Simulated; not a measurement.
`BC(C)C=O` + `ClCI` → `BC(Cl)I` + `CCC=O`  (formal exchange of groups at a B–C bond)

Gas-phase electronic energies from the program, PBE0-D4/def2-TZVP geometries. CCSD(T)/CBS adds triple-zeta CCSD(T) − MP2 to the extrapolated MP2 energy (def2 sets, frozen cores). Functionals use def2-TZVPP. Elements past krypton have def2 core potentials. For I outer-core shells are correlated without core-valence functions, which leaves a few kJ/mol of doubt a bond. Each species was taken in one conformer, which may not be the lowest. Close contacts that the SMILES don't draw, and that count in the energies: I···B 2.47 Å in `BC(Cl)I`.

```json
{"level": "r2SCAN0", "ΔE (kJ/mol)": "-30.4"}
{"level": "RPA@PBE/def2-TZVPP", "ΔE (kJ/mol)": "-42.3"}
```

**Question.** What does CCSD(T)/CBS give? (An estimate is asked.)

**Answer.** The calculation gave: -36.3 kJ/mol. The listed levels differ from it by 5.9, -6.0 kJ/mol.

Largest T1 diagnostic among the species: 0.014.

From BLYP to BHLYP (50 % exact exchange), in def2-TZVPP and without D4, ΔE moves by +6.5 kJ/mol. Leaving LDA and LC-ωPBE aside and taking each functional with its dispersion term where it has one, the values, not all of them listed here, spread over 14.8 kJ/mol, from BLYP-D4 to ωB97X-V. LDA lies +11.5 kJ/mol from PBE without D4.

CCSD(T)/CBS has its own doubt, a few kJ/mol and more with outer-core shells, so smaller differences from it don't rank the levels.

Wall-clock times of runs on species here (5 to 12 atoms): BLYP-D4/def2-TZVPP single point (4 runs), 0.9 to 2.9 s each; PBE0-D4/def2-TZVPP single point (4 runs), 1.1 to 4.1 s each; PBE0-D4/def2-TZVP relaxation (4 runs), 8 to 38 s each; PBE0-D4/def2-TZVP vibrational analysis (4 runs), 19 s to 2.5 min each. They ran on 2 to 4 threads of Arm Neoverse V1 or Arm Neoverse V2. The hosts were shared, so the times are rough. The program was a development build.
